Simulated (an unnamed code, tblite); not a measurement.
Cost and result up the ladder for cis-TiCl2(guanMe)2 (C₁₀H₂₄Cl₂N₆Ti) (43 atoms). The state is a singlet with charge 0. Geometry: r2SCAN-D4/def2-SVP.

```xyz
43

Ti   -0.246    1.609    0.242
Cl    1.113    3.372   -0.220
Cl   -1.984    2.776    1.128
N     1.332    0.225    0.195
C     1.816   -0.772   -0.715
C     1.377    0.158    1.520
N     2.323   -0.528    2.241
C     3.683   -0.668    1.763
C     2.036   -1.060    3.555
N     0.376    0.879    2.060
C     0.436    1.529    3.350
H     2.107   -1.705   -0.200
H     2.682   -0.417   -1.303
H     1.023   -1.024   -1.442
H     3.823   -0.058    0.862
H     4.386   -0.304    2.534
H     3.943   -1.717    1.533
H     0.952   -1.092    3.715
H     2.499   -0.470    4.368
H     2.422   -2.093    3.623
H    -0.158    2.454    3.304
H     0.011    0.911    4.162
H     1.472    1.798    3.630
N    -0.708    1.277   -1.727
C    -0.949    2.203   -2.810
C    -1.456    0.191   -1.459
N    -2.165   -0.516   -2.400
C    -1.736   -0.586   -3.780
C    -3.412   -1.174   -2.070
N    -1.417   -0.090   -0.163
C    -1.585   -1.391    0.418
H    -2.007    2.198   -3.127
H    -0.323    1.994   -3.698
H    -0.696    3.218   -2.470
H    -0.700   -0.237   -3.865
H    -1.773   -1.635   -4.123
H    -2.371    0.016   -4.456
H    -3.730   -0.881   -1.062
H    -3.336   -2.276   -2.118
H    -4.197   -0.856   -2.780
H    -0.781   -1.570    1.152
H    -2.540   -1.487    0.968
H    -1.541   -2.198   -0.336
```

The unnamed code on 2 threads of AMD EPYC 7R13 on a shared host and a share (18 GiB) of an NVIDIA H100 80GB HBM3; xTB runs through tblite. Times are rough, summed over both states, and most runs start from the orbitals of an earlier one. PBE0-D4/def2-TZVP serves as the yardstick here, not as an exact answer. The other state is a doublet.

The xTB rows come from tblite. HSE06 is defined as in plane-wave codes, on full-range PBE exchange. Single mean-field runs in def2-TZVP are fitted with def2-universal-jkfit.

Raw xTB energies of ions are shifted by several eV.

```csv
level,functions,wall time,vertical IE (eV),difference from PBE0-D4/def2-TZVP (eV)
GFN2-xTB,115,-,11.65,4.37
GFN1-xTB,139,-,12.47,5.18
PBE0-D4/def2-TZVP,759,19 s,7.29,0.00
PBE-D4/def2-TZVP (with forces),759,20 s,6.88,-0.40
HSE06-D4/def2-TZVP (with forces),759,24 s,7.25,-0.03
```
